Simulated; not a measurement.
Start from `C[O][Al]([NH2])[SiH3]` and change one element to get `COB(N)[SiH3]`.

PBE0-D4/def2-TZVP geometries, multiplicity 1. Each molecule was computed in one conformer, which needn't be the lowest.

```json
{"property": "size of the dipole moment (B3LYP/def2-TZVPP) / D", "`C[O][Al]([NH2])[SiH3]`": "0.65"}
{"property": "HOMO–LUMO gap (ωB97M-V/def2-TZVPP) / eV", "`C[O][Al]([NH2])[SiH3]`": "10.70"}
{"property": "LUMO energy (PBE/def2-TZVPP) / eV", "`C[O][Al]([NH2])[SiH3]`": "-1.36"}
{"property": "HOMO–LUMO gap (PBE/def2-TZVPP) / eV", "`C[O][Al]([NH2])[SiH3]`": "4.62"}
{"property": "LUMO energy (PBE0/def2-TZVPP) / eV", "`C[O][Al]([NH2])[SiH3]`": "-0.61"}
{"property": "LUMO energy (B3LYP/def2-TZVPP) / eV", "`C[O][Al]([NH2])[SiH3]`": "-0.77"}
```

Problem. Give the same properties after the change, and the shifts. (Best estimate.)

Solution. The program gave:
| property | `COB(N)[SiH3]` | shift |
| --- | --- | --- |
| size of the dipole moment (B3LYP/def2-TZVPP) / D | 0.98 | 0.33 |
| HOMO–LUMO gap (ωB97M-V/def2-TZVPP) / eV | 12.07 | 1.37 |
| LUMO energy (PBE/def2-TZVPP) / eV | -0.70 | 0.66 |
| HOMO–LUMO gap (PBE/def2-TZVPP) / eV | 5.54 | 0.92 |
| LUMO energy (PBE0/def2-TZVPP) / eV | 0.18 | 0.79 |
| LUMO energy (B3LYP/def2-TZVPP) / eV | 0.00 | 0.77 |

With PBE0 the HOMO falls by 0.29 eV and the LUMO rises by 0.79 eV, so the gap widens by about 1.08 eV. PBE moves the HOMO by -0.28 eV and ωB97M-V by -0.39 eV. Dipoles are sizes alone; their direction can turn.

B3LYP here is the variant with VWN-RPA as its local correlation; programs differ in this.

Positive LUMOs are unbound, so they and the gaps depend on the basis.

Wall times of runs on species here (13 atoms): PBE0-D4/def2-TZVPP single point (2 runs), 1.9 to 4.1 s each; wB97M-V/def2-TZVPP single point (2 runs), 6 to 15 s each; PBE0-D4/def2-TZVP relaxation (2 runs), 20 s to 2 min each. They ran on 4 threads of Arm Neoverse V1 or Intel Xeon 6975P-C. The hosts were shared, and the program was a development build.
